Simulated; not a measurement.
Hs3+, 105 electrons, occupied as [Rn] 5f14 6d4 7s1.

All-electron calculation, Dirac Kohn-Sham, PBE, spin-unpolarised, spherical densities, finite nucleus; open shells are shared between the two j in proportion to 2j + 1; Fermi nuclear charge, rms radius 5.97 fm (estimated from 0.836 A^(1/3) + 0.57 fm). Program: a radial shooting solver on a logarithmic mesh with Libxc functionals.

Energy parts (hartree):
total: -42859.1131
kinetic: 58842.6232
electron-nucleus: -116411.5034
Hartree: 15361.4840
exchange-correlation: -651.7170

Orbitals (lengths in bohr, moments of r in powers of bohr; r(max) is where P^2 peaks; r(90%) holds 90 % of the orbital's charge):
orbital  occ.  eigenvalue (hartree)    r(max)  r(90%)      <r^2>       <r^4>
1s1/2       2             -6376.192  0.005810  0.0199  0.0001601   7.873e-08
2s1/2       2             -1273.516   0.03715  0.0695   0.002289   9.692e-06
2p1/2       2             -1238.649   0.02481  0.0589   0.001497   5.157e-06
2p3/2       4             -914.0808   0.03611  0.0759   0.002647  0.00001385
3s1/2       2             -338.2783    0.1064   0.169    0.01503   0.0003470
3p1/2       2             -321.4205   0.09709   0.161    0.01319   0.0002824
3p3/2       4             -243.6148    0.1191   0.193    0.01917   0.0005761
3d3/2       4             -217.1618   0.09031   0.171    0.01409   0.0003495
3d5/2       6             -203.2601   0.09579   0.179    0.01562   0.0004208
4s1/2       2             -95.19851    0.2356   0.351    0.06781    0.006579
4p1/2       2             -87.06021    0.2300   0.349    0.06607    0.006393
4p3/2       4             -65.22863    0.2706   0.407    0.09053     0.01185
4d3/2       4             -52.51091    0.2566   0.405    0.08657     0.01140
4d5/2       6             -48.85006    0.2673   0.420    0.09368     0.01329
4f5/2       6             -32.12136    0.2199   0.405    0.08149     0.01128
4f7/2       8             -31.06154    0.2244   0.412    0.08465     0.01212
5s1/2       2             -24.44426    0.4721   0.688     0.2669     0.09906
5p1/2       2             -20.89329    0.4779   0.707     0.2790      0.1099
5p3/2       4             -14.84588    0.5557   0.826     0.3808      0.2049
5d3/2       4              -9.66466    0.5785   0.899     0.4395      0.2851
5d5/2       6              -8.79169    0.6013   0.938     0.4775      0.3372
5f5/2       6              -2.81777    0.6643    1.21     0.7348      0.9455
5f7/2       8              -2.65230    0.6779    1.24     0.7735       1.055
6s1/2       2              -4.97937    0.9557    1.45      1.174       1.946
6p1/2       2              -3.78110     1.013    1.58      1.374       2.728
6p3/2       4              -2.64268     1.212    1.92      2.020       5.946
6d3/2     1.6              -1.30436     1.489    2.59      3.498       19.27
6d5/2     2.4              -1.21225     1.570    2.73      3.896       23.88
7s1/2       1              -1.22553     2.173    3.37      6.312       56.38

The highest occupied level is 6d5/2 at -32.987 eV. Summed over all electrons, <r^2> = 55.28 bohr^2, which gives a Langevin (diamagnetic) susceptibility term of -43.8 x 10^-6 cm^3/mol. The electron density at the nucleus is 2.46e+07 e/bohr^3. For comparison, the ionisation energy in NIST's Atomic Spectra Database is 37.7 eV (semi-empirical). In exact Kohn-Sham theory the highest level is minus the ionisation energy, but local and semilocal functionals leave it too shallow, through self-interaction and a potential that decays too fast; potentials with the right tail come closer. The density falls to 0.001 e/bohr^3 at r = 3.78 bohr.

Beside tabulated values, note that spin-unpolarised runs miss the spin-polarisation part of the exchange energy of open shells.

Cost: the run behind this took 0.16 s of wall time on one thread (processor not recorded).
